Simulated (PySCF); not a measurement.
Si(H)(F)(Cl)(NH2) (ClFH3NSi), SMILES N[SiH](F)Cl. Atoms are numbered in the order given.

```xyz
7

Si     0.0409    -0.4701     0.3253
N      1.7398    -0.4375     0.2514
F     -0.6545    -1.4158    -0.7993
Cl    -0.6460     1.4381    -0.0545
H     -0.4150    -0.9738     1.6340
H      2.3029    -1.1977     0.6191
H      2.2345     0.1094    -0.4457
```
Charge 0, spin multiplicity 1.

Geometry: B3LYP-D3(BJ)/def2-SVP. One conformer was computed; it need not be the lowest.

Computed with CAM-B3LYP/def2-TZVPD (PySCF).

Mulliken values depend strongly on the basis, most of all with diffuse functions as here. ESP charges are fitted to the potential on shells at 1.4 to 2.0 van der Waals radii. Atomic charges (e):

```
atom  Mulliken  ESP fit  meta-Löwdin    IAO
----  --------  -------  -----------  -----
Si1       0.57     0.72         1.19   1.34
N2       -0.40      [?]        -0.74  -0.87
F3       -0.28    -0.29        -0.52  -0.55
Cl4      -0.25      [?]        -0.31  -0.33
H5       -0.07      [?]        -0.12  -0.16
H6        0.22     0.43         0.25   0.28
H7        0.22     0.42         0.25   0.28
```

**Question.** Complete the blanks. (An estimate is asked for; the answer gives what the named calculation found.)

**Answer.** 
- N2, ESP fit: -1.05
- Cl4, ESP fit: -0.18
- H5, ESP fit: -0.06
